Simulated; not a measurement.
C2H9AlOSi can be A, `C[SiH2][AlH][CH2]O`, or B, `C[SiH2][Al]([CH3])[OH]`.

Isolated molecules relaxed with PBE0-D4/def2-TZVP; ΔE leaves out vibrations. CBS: MP2 limit from def2 TZ/QZ plus the TZ coupled-cluster correction, frozen cores. DFT in def2-TZVPP. B3LYP here is the variant with VWN-RPA as its local correlation; programs differ in this. One conformer a species, not always the lowest.

A:

Z-matrix (Å, degrees):
```
C
Si 1 1.882
H 1 1.092 2 110.7
H 1 1.092 2 111.1 3 120.3
H 1 1.091 2 109.9 3 -118.8
Al 2 2.456 1 113.4 3 66.2
H 2 1.495 1 109.9 3 -59.0
H 2 1.498 1 109.2 3 -174.1
C 6 1.978 2 119.7 1 27.8
H 6 1.596 2 124.1 1 -153.9
O 9 1.426 6 109.8 2 -0.0
H 9 1.103 6 109.5 2 -122.7
H 9 1.103 6 109.1 2 122.4
H 11 0.960 9 109.0 6 179.4
```

B:

Z-matrix (Å, degrees):
```
C
Si 1 1.886
H 1 1.092 2 111.0
H 1 1.092 2 110.9 3 120.2
H 1 1.092 2 110.8 3 -120.2
Al 2 2.464 1 113.9 3 179.2
H 2 1.497 1 108.7 3 56.7
H 2 1.496 1 108.9 3 -57.4
O 6 1.704 2 119.0 1 172.1
C 6 1.947 2 124.7 1 -8.2
H 9 0.956 6 122.9 2 -0.7
H 10 1.093 6 111.8 2 -179.3
H 10 1.095 6 111.1 2 59.8
H 10 1.095 6 111.1 2 -58.4
```

Task: Which isomer does CCSD(T)/CBS put lower? Give the gap. (Best estimate.)

Result: Computed: B, by 63.1 kcal/mol.

Task: Give E(B) − E(A) in kcal/mol with B3LYP, B2PLYP, r2SCAN-D4, ωB97M-V, CCSD(T)/def2-TZVPP, B3LYP-D4, MP2/def2-TZVPP. (Estimate.)

Result: The calculation gave: B3LYP -61.9, B2PLYP -63.3, r2SCAN-D4 -63.6, ωB97M-V -61.9, CCSD(T)/def2-TZVPP -62.6, B3LYP-D4 -61.5, MP2/def2-TZVPP -65.3. None reverses the order clearly.

Largest T1 diagnostic: 0.012.

In def2-TZVPP, CCSD(T) changes the Hartree–Fock value by −1.6 kcal/mol (the triples alone add −0.1 kcal/mol) and MP2 changes it by −4.3 kcal/mol.

Wall times of runs on species here (14 atoms): PBE0-D4/def2-TZVPP single point (2 runs), 4.5 to 5.5 s each; r2SCAN-D4/def2-TZVPP single point (2 runs), 6 to 7 s each; B97M-V/def2-TZVPP single point, 11 s; wB97M-V/def2-TZVPP single point (2 runs), 19 s each; PBE0-D4/def2-TZVP vibrational analysis, 4.7 min; CCSD(T)/def2-TZVPP single point (2 runs), 8.5 to 15 min each. They ran on 4 threads of Arm Neoverse V1 or Intel Xeon Platinum 8259CL. The hosts were shared, and the program was a development build.
